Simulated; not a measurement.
Reaction (cleavage of the Si–Al bond): `F[SiH2][AlH][Cl]` + `BC(=C)S` → `BC(=C)S[SiH2]F` + `[AlH2][Cl]`

Gas-phase electronic energies from the program, PBE0-D4/def2-TZVP geometries. CCSD(T)/CBS adds triple-zeta CCSD(T) − MP2 to the extrapolated MP2 energy (def2 sets, frozen cores). This one scheme is used for every species. Functionals use def2-TZVPP. One conformer a species, not always the lowest.

```json
{"level": "r2SCAN", "ΔE (kJ/mol)": "-67.6"}
{"level": "SCS-MP2/def2-TZVPP", "ΔE (kJ/mol)": "-75.8"}
```

Q: What does CCSD(T)/CBS give? (Best estimate.)

A: The calculation gave: -70.8 kJ/mol. The listed levels differ from it by 3.2, -5.0 kJ/mol.

Largest T1 diagnostic among the species: 0.012.

From PBE to PBE0 (25 % exact exchange), in def2-TZVPP and without D4, ΔE moves by −5.1 kJ/mol. The D4 term adds −7.8 kJ/mol with B3LYP and −4.2 kJ/mol with PBE0; it sums over pairs of atoms, weighted by their polarisabilities, and B3LYP, whose exchange is more repulsive, gets the larger term.

B3LYP here is the variant with VWN-RPA as its local correlation; programs differ in this.

CCSD(T)/CBS has its own doubt, a few kJ/mol and more with outer-core shells, so smaller differences from it don't rank the levels.

Wall-clock times of runs on species here (4 to 12 atoms): PBE0-D4/def2-TZVPP single point (4 runs), 0.5 to 4.2 s each; PBE0-D4/def2-TZVP vibrational analysis (3 runs), 2.9 to 99 s each. They ran on 2 to 4 threads of various Arm Neoverse and Intel Xeon processors. The hosts were shared with other jobs. The program was a development build.
